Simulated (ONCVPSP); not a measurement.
# PW91 ONCV dataset for ruthenium, scalar-relativistic all-electron reference.

Input for ONCVPSP 4.0.1:

```
# ATOM AND REFERENCE CONFIGURATION
# atsym  z   nc   nv     iexc    psfile
  Ru 44.00    6    3  -109134      upf
#
#   n    l    f
    1    0    2.00
    2    0    2.00
    2    1    6.00
    3    0    2.00
    3    1    6.00
    3    2   10.00
    4    0    2.00
    4    1    6.00
    4    2    8.00
#
# PSEUDOPOTENTIAL AND OPTIMIZATION
# lmax
    2
#
#   l,   rc,      ep,       ncon, nbas, qcut
    0    1.70    0.00    5    8    9.30
    1    1.55    0.00    4    8    8.50
    2    2.30    0.00    4    9    5.60
#
# LOCAL POTENTIAL
# lloc, lpopt,  rc(5),   dvloc0
    4    5    1.40   -1.00
#
# VANDERBILT-KLEINMAN-BYLANDER PROJECTORs
# l, nproj, debl
    0    2    1.90
    1    3    3.60
    2    1    2.60
#
# MODEL CORE CHARGE
# icmod, fcfact, rcfact
    3    3.50    1.20
#
# LOG DERIVATIVE ANALYSIS
# epsh1, epsh2, depsh
   -4.00    5.00    0.02
#
# OUTPUT GRID
# rlmax, drl
    6.00    0.01
#
# TEST CONFIGURATIONS
# ncnf
    4
# nvcnf
#   n    l    f
    4
    4    0    2.00
    4    1    6.00
    4    2    7.00
    5    0    1.00
#
    3
    4    0    2.00
    4    1    6.00
    4    2    7.00
#
    3
    4    0    2.00
    4    1    6.00
    4    2    6.00
#
    4
    4    0    2.00
    4    1    6.00
    4    2    7.00
    5    0    0.50
#
```

Command:

```bash
oncvpsp.x < Ru.dat > Ru.out
```

Resulting log (shortened: citation, most of the input echo, consistency checks and plot data are left out):

```
ONCVPSP  (Optimized Norm-Conservinng Vanderbilt PSeudopotential)
scalar-relativistic version 4.0.1

#   n    l    f        energy (Ha)
    1    0    2.00    -8.0620281E+02
    2    0    2.00    -1.1582547E+02
    2    1    6.00    -1.0373399E+02
    3    0    2.00    -2.0307274E+01
    3    1    6.00    -1.6333381E+01
    3    2   10.00    -9.9356859E+00
    4    0    2.00    -2.7070788E+00
    4    1    6.00    -1.6099914E+00
    4    2    8.00    -1.1783786E-01

Reference configufation results
  iterations    35
  all-electron total energy (Ha)   -4.53151952D+03

Begin loop to  construct optimized pseudo wave functions
and semi-local pseudopoentials for all angular momenta

WARNING wellstate: negative energy specified for n= 5 l=  0
WARNING scattering state with energy  0.25000000
WARNING will be used for the first projector

   Wellstate for l =  0  n =  6
     eigenvalue =   0.2500
     asymptotic potential =   0.7500
     half-point radius =  8.1909

Calculating optimized projector #   1

 for l=   0

    Fraction of norm inside rc  0.956482
    Optimizing pswf for qcut=   9.31 a_B^-1,  ecut=  43.33 Ha
    Residual kinetic energy error=  2.58D-07 Ha

    Energy error per electron        Cutoff
         Ha          eV             Ha
         0.01000     0.27211       22.83
         0.00100     0.02721       29.03
         0.00010     0.00272       33.95
         0.00001     0.00027       37.81

Calculating optimized projector #   2

 for l=   0

    Fraction of norm inside rc  0.033530
    Optimizing pswf for qcut=   9.31 a_B^-1,  ecut=  43.33 Ha
    Residual kinetic energy error=  5.34D-08 Ha

    Energy error per electron        Cutoff
         Ha          eV             Ha
         0.01000     0.27211       14.64
         0.00100     0.02721       23.27
         0.00010     0.00272       29.76
         0.00001     0.00027       34.96

   Wellstate for l =  1  n =  6
     eigenvalue =   1.9900
     asymptotic potential =   2.4900
     half-point radius =  3.3483

   Wellstate for l =  1  n =  7
     eigenvalue =   5.5900
     asymptotic potential =   6.0900
     half-point radius =  2.9064

Calculating optimized projector #   1

 for l=   1

    Fraction of norm inside rc  0.852176
    Optimizing pswf for qcut=   8.51 a_B^-1,  ecut=  36.23 Ha
    Residual kinetic energy error=  2.14D-06 Ha

    Energy error per electron        Cutoff
         Ha          eV             Ha
         0.01000     0.27211       10.99
         0.00100     0.02721       21.70
         0.00010     0.00272       28.72
         0.00001     0.00027       33.32

Calculating optimized projector #   2

 for l=   1

    Fraction of norm inside rc  0.078551
    Optimizing pswf for qcut=   8.51 a_B^-1,  ecut=  36.23 Ha
    Residual kinetic energy error=  8.60D-06 Ha

    Energy error per electron        Cutoff
         Ha          eV             Ha
         0.01000     0.27211       10.66
         0.00100     0.02721       22.03
         0.00010     0.00272       30.22
         0.00001     0.00027       35.87

Calculating optimized projector #   3

 for l=   1

    Fraction of norm inside rc  0.100466
    Optimizing pswf for qcut=   8.51 a_B^-1,  ecut=  36.23 Ha
    Residual kinetic energy error=  9.51D-05 Ha

    Energy error per electron        Cutoff
         Ha          eV             Ha
         0.01000     0.27211       13.45
         0.00100     0.02721       28.90
         0.00010     0.00272       36.09
         0.00001     0.00027       56.61

Calculating optimized projector #   1

 for l=   2

    Fraction of norm inside rc  0.767969
    Optimizing pswf for qcut=   5.61 a_B^-1,  ecut=  15.73 Ha
    Residual kinetic energy error=  1.02D-04 Ha

    Energy error per electron        Cutoff
         Ha          eV             Ha
         0.01000     0.27211       11.08
         0.00100     0.02721       13.53
         0.00010     0.00272       16.91
         0.00001     0.00027       54.00

Construct Vanderbilt / Kleinmman-Bylander projectors

B matrix Hermiticity error, ll=   0
   1   2   -2.2144E-04

  Orthonormal projector coefficients  1.2022E+01  8.9544E-01

B matrix Hermiticity error, ll=   1
   1   2   -4.4577E-04
   1   3    7.8837E-04
   2   3    2.4383E-04

  Orthonormal projector coefficients  9.0272E+00  2.5671E+00  5.0675E-01

Model core correction analysis
  based on d2Exc/dn_idn_j

d2excae - all-electron derivatives

   -3.341145D-02   -2.961871D-02   -1.532610D-02
   -2.961890D-02   -2.766561D-02   -1.641819D-02
   -1.532631D-02   -1.641830D-02   -1.685453D-02

d2excps - pseudofunction derivatives with no core correction

   -4.031702D-02   -3.489117D-02   -1.473143D-02
   -3.489176D-02   -3.137355D-02   -1.605624D-02
   -1.473175D-02   -1.605634D-02   -1.796170D-02

rms 2nd derivative error    3.639791E-03

rmatch, rhocmatch    0.6976   14.8663

Teter function model core charge with specified parameters

d2excps - pseudofunction derivatives with core correction

   -3.628638D-02   -3.168513D-02   -1.435645D-02
   -3.168570D-02   -2.883196D-02   -1.577848D-02
   -1.435682D-02   -1.577859D-02   -1.792679D-02

rms 2nd derivative error    1.564029E-03

Pseudoatom total energy  -93.638648

Diagnostic tests using Vanderbilt-Kleinman-Bylander pseudopotentials
  1 or more projectors used as specified by nproj input data

   l    rcore       rmatch      e in        delta e   norm test  slope test

   0   1.7009632   1.7526081  -2.7070788   0.0000046   1.0001742   1.0001623
   0   1.7009632   1.7526081   0.2500000   0.0000213   1.0002171   1.0002171

   1   1.5549814   1.6021941  -1.6099914  -0.0000022   1.0001567   1.0001693
   1   1.5549814   1.6021941   1.9900086   0.0000667   1.0003387   1.0003387
   1   1.5549814   1.6021941   5.5900086   0.0001688   1.0004450   1.0004450

   2   2.3077669   2.3778357  -0.1178379  -0.0000010   0.9999988   1.0000015

 Testing for bound ghosts
   n   l    E NL Schr. Eq   E Basis Diag.   E Cutoff

   1   0       -2.707074       -2.707074     91.45

   2   1       -1.609994       -1.609969    163.81

   3   2       -0.117839       -0.116790     64.74

 Testing for highly-localized positive-energy ghosts
       l    <radius>/rc     E Basis Diag.   E Cutoff

       0        0.877689       11.270068     91.45  WARNING - GHOST(+)

       2        0.996436       39.513298     64.74  WARNING - GHOST(+)

       2        0.963891       40.006095     64.74  WARNING - GHOST(+)

Test configuration 0

   n   l     f        eae           eps        diff
   1   0  2.0000 -806.20280704
   2   0  2.0000 -115.82547196
   2   1  6.0000 -103.73399140
   3   0  2.0000  -20.30727366
   3   1  6.0000  -16.33338112
   3   2 10.0000   -9.93568592
   4   0  2.0000   -2.70707883   -2.70707427    4.56D-06
   4   1  6.0000   -1.60999136   -1.60999356   -2.20D-06
   4   2  8.0000   -0.11783786   -0.11783883   -9.73D-07

    Total energies and differences
      AE_ref= -4.53151952D+03  AE_tst= -4.53151952D+03  dif=  0.00D+00
      PS_ref= -9.36386484D+01  PS_tst= -9.36386484D+01  dif=  5.97D-13
      PSP excitation error= -5.97D-13

Test configuration 1

   n   l     f        eae           eps        diff
   1   0  2.0000 -806.30454675
   2   0  2.0000 -115.93323698
   2   1  6.0000 -103.84131746
   3   0  2.0000  -20.41412741
   3   1  6.0000  -16.44025517
   3   2 10.0000  -10.04298678
   4   0  2.0000   -2.80901431   -2.80854671    4.68D-04
   4   1  6.0000   -1.70787470   -1.70790825   -3.35D-05
   4   2  7.0000   -0.19314162   -0.19284283    2.99D-04
   5   0  1.0000   -0.15784670   -0.15827194   -4.25D-04

    Total energies and differences
      AE_ref= -4.53151952D+03  AE_tst= -4.53150725D+03  dif=  1.23D-02
      PS_ref= -9.36386484D+01  PS_tst= -9.36267100D+01  dif=  1.19D-02
      PSP excitation error=  3.40D-04

Test configuration 2

   n   l     f        eae           eps        diff
   1   0  2.0000 -806.57660020
   2   0  2.0000 -116.20119462
   2   1  6.0000 -104.10952323
   3   0  2.0000  -20.68332493
   3   1  6.0000  -16.70943799
   3   2 10.0000  -10.31183403
   4   0  2.0000   -3.08162522   -3.08230374   -6.79D-04
   4   1  6.0000   -1.98177960   -1.98255304   -7.73D-04
   4   2  7.0000   -0.46341154   -0.46362131   -2.10D-04

    Total energies and differences
      AE_ref= -4.53151952D+03  AE_tst= -4.53123702D+03  dif=  2.83D-01
      PS_ref= -9.36386484D+01  PS_tst= -9.33560287D+01  dif=  2.83D-01
      PSP excitation error= -1.19D-04

Test configuration 3

   n   l     f        eae           eps        diff
   1   0  2.0000 -807.05382342
   2   0  2.0000 -116.68267256
   2   1  6.0000 -104.59068798
   3   0  2.0000  -21.16253360
   3   1  6.0000  -17.18864509
   3   2 10.0000  -10.79150758
   4   0  2.0000   -3.54970558   -3.55032670   -6.21D-04
   4   1  6.0000   -2.44357066   -2.44470666   -1.14D-03
   4   2  6.0000   -0.88962081   -0.88862143    9.99D-04

    Total energies and differences
      AE_ref= -4.53151952D+03  AE_tst= -4.53056614D+03  dif=  9.53D-01
      PS_ref= -9.36386484D+01  PS_tst= -9.26853038D+01  dif=  9.53D-01
      PSP excitation error=  3.86D-05

Test configuration 4

   n   l     f        eae           eps        diff
   1   0  2.0000 -806.43415735
   2   0  2.0000 -116.06098935
   2   1  6.0000 -103.96918283
   3   0  2.0000  -20.54247931
   3   1  6.0000  -16.56860084
   3   2 10.0000  -10.17117633
   4   0  2.0000   -2.93909684   -2.93910360   -6.76D-06
   4   1  6.0000   -1.83864414   -1.83896848   -3.24D-04
   4   2  7.0000   -0.32268471   -0.32260283    8.19D-05
   5   0  0.5000   -0.26885966   -0.26926629   -4.07D-04

    Total energies and differences
      AE_ref= -4.53151952D+03  AE_tst= -4.53140096D+03  dif=  1.19D-01
      PS_ref= -9.36386484D+01  PS_tst= -9.35201960D+01  dif=  1.18D-01
      PSP excitation error=  1.07D-04
```

The run took about 5 s on one core of a shared server CPU.
